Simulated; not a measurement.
P V, configuration [He] 2s2 2p5.75 3s1 4s0.25 (fractional occupations, a model configuration). All-electron calculation, scalar-relativistic Kohn-Sham, LDA (Slater exchange, VWN5 correlation), spin-polarised, spherical densities, finite nucleus; open shells are filled with parallel spins first; Fermi nuclear charge, rms radius 3.1889 fm. Program: a radial shooting solver on a logarithmic mesh with Libxc functionals.

Local quantities along the radius. ELF = 1/(1 + alpha^2) is the electron localisation function; alpha = (tau - tau_W)/tau_unif compares the Pauli kinetic energy density with that of the uniform gas (summed over spins). tau is taken from the large components.

```
   r/bohr * ELF (the largest magnitude, 1, reaches the edge; | marks zero)
 0.005566 |                                                      *
  0.00719 |                                                      *
 0.009287 |                                                      *
    0.012 |                                                      *
   0.0155 |                                                      *
  0.02002 |                                                      *
  0.02586 |                                                      *
   0.0334 |                                                      *
  0.04315 |                                                      *
  0.05574 |                                                      *
    0.072 |                                                     *
    0.093 |                                                *
   0.1201 |                                *
   0.1552 |             *
   0.2005 |            *
    0.259 |                           *
   0.3345 |                                          *
   0.4321 |                                              *
   0.5582 |                                              *
    0.721 |                                   *
   0.9314 |          *
    1.203 |           *
    1.554 |                                         *
    2.007 |                 *
    2.593 | *
     3.35 |       *
    4.327 |                                            *
    5.589 |                                                     *
     7.22 |                                                      *
```

On this mesh the ELF has minima near r = 0.18, 1.1, 2.6 bohr, which separate the shells, and maxima near 0.49 (0.87), 1.6 (0.77).

Time and hardware: the calculation behind this took 0.08 s on one thread (processor not recorded).
